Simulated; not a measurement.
Results of a calculation; reference values are marked as such.
The krypton ion Kr+, 35 electrons, occupied as [Ar] 3d9 4s2 4p5 5p1 (not the ground configuration). Code: a radial shooting solver on a logarithmic mesh with Libxc functionals. Model: scalar-relativistic Kohn-Sham, SCAN, spin-polarised, spherical densities, finite nucleus; open shells are filled with parallel spins first; meta-GGA in the generalised Kohn-Sham scheme; Fermi nuclear charge, rms radius 4.1884 fm.

Unscreened Slater integrals over Kohn-Sham orbitals (hartree). They are taken over the spin-up orbitals.

| integral | value |
|---|---|
| F0(5p,5p) | 0.17844 |
| F2(5p,5p) | 0.099036 |
| F0(5p,4p) | 0.22522 |
| F2(5p,4p) | 0.046763 |
| G0(5p,4p) | 0.0096142 |
| G2(5p,4p) | 0.012206 |
| F0(5p,4s) | 0.22756 |
| G1(5p,4s) | 0.014335 |
| F0(5p,3d) | 0.23791 |
| F2(5p,3d) | 0.014848 |
| G1(5p,3d) | 0.0040413 |
| G3(5p,3d) | 0.0039287 |
| F0(4p,4p) | 0.54293 |
| F2(4p,4p) | 0.28633 |
| F0(4p,4s) | 0.57692 |
| G1(4p,4s) | 0.38889 |
| F0(4p,3d) | 0.70419 |
| F2(4p,3d) | 0.15296 |
| G1(4p,3d) | 0.049986 |
| G3(4p,3d) | 0.047029 |
| F0(4s,4s) | 0.61919 |
| F0(4s,3d) | 0.78802 |
| G2(4s,3d) | 0.065709 |
| F0(3d,3d) | 1.6983 |
| F2(3d,3d) | 0.82343 |
| F4(3d,3d) | 0.52031 |

Derived for the open shells (J is the average intra-shell exchange parameter used in DFT+U). 3d: Racah B = F2/49 - 5 F4/441 = 0.01091 hartree, C = 35 F4/441 = 0.04129 hartree, C/B = 3.79, F4/F2 = 0.632, J = (F2 + F4)/14 = 0.09598 hartree. 4p: J = F2/5 = 0.05727 hartree. 5p: J = F2/5 = 0.01981 hartree.

Timing: the run behind this took 0.29 s (wall time) on one thread (processor not recorded).
